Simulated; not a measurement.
BMe2(k2-BH4) (C2H10B2), 14 atoms. Hardware: 2 threads of Arm Neoverse V1 on a shared host.

Correlated methods freeze 4 core orbitals.

Problem. How many basis functions does each of these runs have, and roughly what does it cost? PBE0-D4/def2-SVP, charge 0 singlet, relaxation, 5 steps; HF/STO-3G, charge 0 singlet, energy; RPA@PBE/def2-TZVP, charge 0 singlet, energy, from earlier orbitals; r2SCAN0-D4/def2-TZVP, charge 0 singlet, energy, from earlier orbitals; BHLYP-D4/def2-TZVP, charge 0 singlet, energy, from earlier orbitals; PBE0-D4/def2-TZVP, charge 0 singlet, energy, from earlier orbitals; PBE-D4/def2-SVP, charge 0 singlet, energy, from earlier orbitals; PBE0-D4/def2-SVP, charge 0 singlet, energy with a search over starts; PBE-D4/def2-TZVP, charge 0 singlet, energy and forces, from earlier orbitals; PBE0-D4/def2-SVP, charge 0 singlet, energy, from earlier orbitals; CCSD(T)/def2-TZVP, charge 0 singlet, energy, from earlier orbitals; HSE06-D4/def2-TZVP, charge 0 singlet, energy, from earlier orbitals.

Solution. Other jobs shared the machine, so times can vary by a factor of up to 3. A dash marks memory too small to be measured apart from the calling script's.

```csv
run,functions,fitting or Cholesky vectors,wall time,peak host memory (GiB)
"HF/STO-3G, charge 0 singlet, energy",30,414,0.15 s,–
"PBE-D4/def2-SVP, charge 0 singlet, energy, from earlier orbitals",106,1204,1.4 s,–
"PBE0-D4/def2-SVP, charge 0 singlet, energy, from earlier orbitals",106,1204,1.5 s,–
"PBE0-D4/def2-SVP, charge 0 singlet, energy with a search over starts",106,1204,2.5 s,–
"BHLYP-D4/def2-TZVP, charge 0 singlet, energy, from earlier orbitals",184,1300,2.9 s,–
"PBE0-D4/def2-TZVP, charge 0 singlet, energy, from earlier orbitals",184,1138,3 s,–
"HSE06-D4/def2-TZVP, charge 0 singlet, energy, from earlier orbitals",184,1138,3.1 s,–
"PBE-D4/def2-TZVP, charge 0 singlet, energy and forces, from earlier orbitals",184,1138,3.1 s,–
"r2SCAN0-D4/def2-TZVP, charge 0 singlet, energy, from earlier orbitals",184,1138,4.6 s,–
"RPA@PBE/def2-TZVP, charge 0 singlet, energy, from earlier orbitals",184,1270,5.5 s,–
"PBE0-D4/def2-SVP, charge 0 singlet, relaxation, 5 steps",106,1206,15 s,–
"CCSD(T)/def2-TZVP, charge 0 singlet, energy, from earlier orbitals",184,1270,52 s,2.1
```
